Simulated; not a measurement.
The thorium ion Th+, 89 electrons, occupied as [Rn] 6d1 7s2 (the NIST ground configuration).

All-electron calculation, scalar-relativistic Kohn-Sham, LDA (Slater exchange, Perdew-Wang correlation), spin-polarised, spherical densities, point nucleus; open shells are filled with parallel spins first (spin-orbit coupling, left out, can overturn this in heavy ions). Program: a radial shooting solver on a logarithmic mesh with Libxc functionals.

Energy parts (eV):
part                       energy
total                  -719306.53
kinetic                 839216.27
electron-nucleus      -1814549.08
Hartree                 267998.07
exchange-correlation    -11971.80

Orbitals (lengths in bohr, moments of r in powers of bohr):
| orbital | occ. | eigenvalue (eV) | <r^2> | <r> |
|---|---|---|---|---|
| 1s down | 1 | -109989.0 | 0.0002782 | 0.01409 |
| 1s up | 1 | -109989.0 | 0.0002782 | 0.01409 |
| 2s up | 1 | -20403.08 | 0.004171 | 0.05921 |
| 2s down | 1 | -20403.07 | 0.004171 | 0.05921 |
| 2p up | 3 | -17073.72 | 0.003691 | 0.05488 |
| 2p down | 3 | -17073.70 | 0.003691 | 0.05488 |
| 3s up | 1 | -5119.016 | 0.02673 | 0.1528 |
| 3s down | 1 | -5119.007 | 0.02673 | 0.1528 |
| 3p up | 3 | -4190.047 | 0.02845 | 0.1566 |
| 3p down | 3 | -4190.038 | 0.02845 | 0.1566 |
| 3d up | 5 | -3357.827 | 0.02365 | 0.1422 |
| 3d down | 5 | -3357.814 | 0.02365 | 0.1422 |
| 4s up | 1 | -1291.864 | 0.1242 | 0.3318 |
| 4s down | 1 | -1291.850 | 0.1242 | 0.3318 |
| 4p up | 3 | -988.2296 | 0.1445 | 0.3567 |
| 4p down | 3 | -988.2148 | 0.1445 | 0.3567 |
| 4d up | 5 | -673.9871 | 0.1583 | 0.3709 |
| 4d down | 5 | -673.9699 | 0.1583 | 0.3709 |
| 4f up | 7 | -337.3001 | 0.1610 | 0.3703 |
| 4f down | 7 | -337.2820 | 0.1610 | 0.3703 |
| 5s up | 1 | -290.9351 | 0.5425 | 0.6967 |
| 5s down | 1 | -290.8891 | 0.5425 | 0.6967 |
| 5p up | 3 | -198.1152 | 0.6911 | 0.7847 |
| 5p down | 3 | -198.0697 | 0.6911 | 0.7847 |
| 5d up | 5 | -98.5338 | 0.9804 | 0.9291 |
| 5d down | 5 | -98.4825 | 0.9798 | 0.9289 |
| 6s up | 1 | -53.7217 | 2.609 | 1.529 |
| 6s down | 1 | -53.5080 | 2.597 | 1.526 |
| 6p up | 3 | -30.9367 | 3.897 | 1.864 |
| 6p down | 3 | -30.5891 | 3.874 | 1.858 |
| 7s up | 1 | -10.4577 | 15.05 | 3.675 |
| 7s down | 1 | -10.1022 | 15.41 | 3.718 |
| 6d up | 1 | -9.8898 | 9.249 | 2.840 |
| 6d down | 0 | -9.4388 | 9.420 | 2.861 |

The highest occupied level is 6d up at -9.890 eV. Summed over all electrons, <r^2> = 88.72 bohr^2, which gives a Langevin (diamagnetic) susceptibility term of -70.3 x 10^-6 cm^3/mol. For comparison, the ionisation energy in NIST's Atomic Spectra Database is 12.1 eV (measured). In exact Kohn-Sham theory the highest level is minus the ionisation energy, but local and semilocal functionals leave it too shallow, through self-interaction and a potential that decays too fast; potentials with the right tail come closer. The density falls to 0.001 e/bohr^3 at r = 5.09 bohr. Spin moment in Bohr magnetons: 1.

Timing: the calculation behind this needed 0.38 s of wall time on one thread (processor not recorded).
